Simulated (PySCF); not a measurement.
Species: Ga(NH2Me)F3, CH₅F₃GaN.
Structure used (PBE0-D3(BJ)/def2-SVP), in Å, numbered top down from 1:
```xyz
11
CH5F3GaN angstrom
Ga    -0.2945   -0.3398   -1.5068
N     -0.2225   -0.4958    0.5328
C      0.4697    0.6687    1.1098
H      0.2546   -1.3658    0.7767
H     -1.1751   -0.5774    0.8928
H      0.5039    0.6285    2.2080
H      1.4906    0.6959    0.7075
H     -0.0506    1.5768    0.7794
F      1.4261   -0.4213   -1.8585
F     -1.0248    1.2559   -1.6310
F     -1.2794   -1.7111   -1.9797
```

Method: delta-SCF UKS SCAN, pcX-2 on the ionised atom, pcseg-1 elsewhere, spin-free X2C (PySCF). Vertical ΔSCF values, vacuum level as zero.

One binding energy is withheld.

```
   atom(s)      bonded to  level  binding energy (eV)
        C3      N and 3 H   C 1s               293.20
        N2  C, 2 H and Ga   N 1s                    ?
F9/F10/F11             Ga   F 1s               690.92
```

Task: What is the N 1s binding energy of N2 (atom 2)?

Result: 408.06 eV (nitrogen bonded to C, Ga and 2 H).

Task: Which effective nuclear charge Zeff reproduces each element's mean 1s value in the hydrogen-like formula E = 13.606 eV × Zeff²?

Result: C (Z = 6): mean 293.2 eV, Zeff = 4.64, Z − Zeff = 1.36; N (Z = 7): mean 408.1 eV, Zeff = 5.48, Z − Zeff = 1.52; F (Z = 9): mean 690.9 eV, Zeff = 7.13, Z − Zeff = 1.87. Means run over the listed sites, weighted by atom count.

Topologically equivalent atoms share the value of their first member; where this conformer doesn't relate them by symmetry, their own values could differ. No level of gallium is listed. Geometry: PBE0-D3(BJ)/def2-SVP; no solvent, vibrations or thermal averaging.

Timing: the PySCF run behind this (11 atoms in its input) took 24 s (wall time) on one thread of Arm Neoverse V1, with a peak memory of 0.48 GiB. The host was shared with other jobs, which can slow a run.
